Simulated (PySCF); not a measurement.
## Size series: nanocrystal C

All values: TDA PBE0/def2-SVP, gas phase, PySCF SCF with an in-house response code, fitting set def2-universal-JFIT up to Ne and JKFIT beyond, grid level 1 (kernel 0), vertical, one conformer each, geometries GFN2-xTB; core orbitals frozen in the response, virtual orbitals above 1.5 Eh left out. The lowest 6 singlets were sought, and the brightest is taken among them. The runs took 3 to 20 CPU minutes each on shared server CPUs.

Without diffuse functions Rydberg states are missing, so unbound LUMOs, wide gaps and states within about 2 eV of the ionisation energy come out too high, and electron affinities are rough. Tubes, flakes and crystal cuts are finite pieces capped as the formulas show; sizes are those of the cut before relaxation.

```json
{"diameter / angstrom": "7.1", "formula": "C19H28", "HOMO-LUMO gap / eV": "8.37", "S1 / eV": "7.38", "vertical IP (ΔSCF) / eV": "8.59", "LUMO / eV": "1.16", "HOMO / eV": "-7.21"}
{"diameter / angstrom": "8.1", "formula": "C26H34", "HOMO-LUMO gap / eV": "8.01", "S1 / eV": "7.08", "vertical IP (ΔSCF) / eV": "8.12", "LUMO / eV": "1.17", "HOMO / eV": "-6.84"}
{"diameter / angstrom": "13.4", "formula": "C24H42", "HOMO-LUMO gap / eV": "8.96", "S1 / eV": "7.99", "vertical IP (ΔSCF) / eV": "8.76", "LUMO / eV": "1.39", "HOMO / eV": "-7.56"}
{"diameter / angstrom": "17", "formula": "C30H52", "HOMO-LUMO gap / eV": "8.87", "S1 / eV": "7.94", "vertical IP (ΔSCF) / eV": "8.61", "LUMO / eV": "1.36", "HOMO / eV": "-7.51"}
```

Hardware for the timed run behind this: 4 threads of Arm Neoverse N1. The host was shared with other jobs.
